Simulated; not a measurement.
The same ligand exchange along the group Mg, Zn, Cd.

Calculated with an electronic-structure code (gas phase, PBE0-D4/def2-TZVP geometries, no zero-point term in ΔE). CCSD(T)/CBS is the MP2 limit (def2-TZVPP, def2-QZVPP) plus CCSD(T) − MP2 in def2-TZVPP, frozen cores. DFT in def2-TZVPP. def2 core potentials past Kr. For Br, Cd, Mg outer-core shells are correlated without core-valence functions, which leaves a few kJ/mol of doubt a bond. Scalar relativity is left out up to krypton. Each species was taken in one conformer, which may not be the lowest.

| reaction | CCSD(T)/CBS(def2) (kcal/mol) |
| --- | --- |
| `[NH2][Mg][O][SiH3]` + HBr → `[NH2][Mg][Br]` + `O[SiH3]` | -12.2 |
| `[NH2][Zn][O][SiH3]` + HBr → `[NH2][Zn][Br]` + `O[SiH3]` | -21.0 |
| `[NH2][Cd][O][SiH3]` + HBr → `[NH2][Cd][Br]` + `O[SiH3]` | ? |

Task: Fill in the missing values. (Best estimate.)

Result: Computed: `[NH2][Cd][O][SiH3]` + HBr → `[NH2][Cd][Br]` + `O[SiH3]`: -27.8 kcal/mol.

Largest T1 diagnostic: 0.015, for `[NH2][Zn][O][SiH3]`.

Wall times of runs on species here: PBE0-D4/def2-TZVP vibrational analysis (8 runs), 3.5 s to 2.3 min each. They ran on 2 to 4 threads of various AMD EPYC, Arm Neoverse and Intel Xeon processors (where recorded). Some shared hosts; development build.
